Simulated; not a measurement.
The numbers below are computed, except where a source is named.
Minus the highest occupied eigenvalue as an estimate of the ionisation energy, Sc to Sc19+. The LB94 potential has the -1/r tail that LDA and GGA lack but no energy functional. Code: a radial shooting solver on a logarithmic mesh with Libxc functionals. Model: Dirac Kohn-Sham, LB94 model potential, spin-unpolarised, spherical densities, finite nucleus; open shells fill j = l - 1/2 first; Fermi nuclear charge, rms radius 3.5459 fm.

species  configuration   HOMO  -e(HOMO) (eV)  <r> (bohr)  IE, NIST (eV)       kind
Sc        [Ar] 3d1 4s2  4s1/2          7.120        3.52          6.561       exp.
Sc+       [Ar] 3d1 4s1  4s1/2         13.753        3.15         12.800       exp.
Sc2+          [Ar] 3d1  3d3/2         25.551        1.50         24.757       exp.
Sc3+              [Ar]  3p3/2         72.536        1.14         73.489       exp.
Sc4+      [Ne] 3s2 3p5  3p3/2         91.682        1.10          91.95  semi-emp.
Sc5+      [Ne] 3s2 3p4  3p3/2         111.94        1.06         110.68  semi-emp.
Sc6+      [Ne] 3s2 3p3  3p3/2         133.25        1.02          138.0  semi-emp.
Sc7+      [Ne] 3s2 3p2  3p1/2         156.35       0.986          158.1  semi-emp.
Sc8+      [Ne] 3s2 3p1  3p1/2         179.79       0.955          180.0       exp.
Sc9+          [Ne] 3s2  3s1/2         226.77       0.921         225.18  semi-emp.
Sc10+         [Ne] 3s1  3s1/2         252.17       0.897         249.80  semi-emp.
Sc11+             [Ne]  2p3/2         676.27       0.302          687.4       exp.
Sc12+     [He] 2s2 2p5  2p3/2         750.51       0.295            758  semi-emp.
Sc13+     [He] 2s2 2p4  2p3/2         827.48       0.287            833  semi-emp.
Sc14+     [He] 2s2 2p3  2p3/2         907.06       0.280            927  semi-emp.
Sc15+     [He] 2s2 2p2  2p1/2         995.22       0.272         1008.6  semi-emp.
Sc16+     [He] 2s2 2p1  2p1/2         1080.0       0.266         1093.5  semi-emp.
Sc17+         [He] 2s2  2s1/2         1205.4       0.306         1213.1  semi-emp.
Sc18+         [He] 2s1  2s1/2         1280.0       0.301         1288.0     theory
Sc19+             [He]  1s1/2         5634.7      0.0723         5674.9     theory

Reference values: NIST Atomic Spectra Database (exp. = measured, semi-emp. = semi-empirical, theory = theoretical value adopted there). Spin polarisation and multiplet splitting are left out.

Beside tabulated values, note that spin-unpolarised runs miss the spin-polarisation part of the exchange energy of open shells.

Cost: 20 timed runs behind this took 0.02 to 2.6 s of wall time each (median 0.04 s), on one thread (processor not recorded).
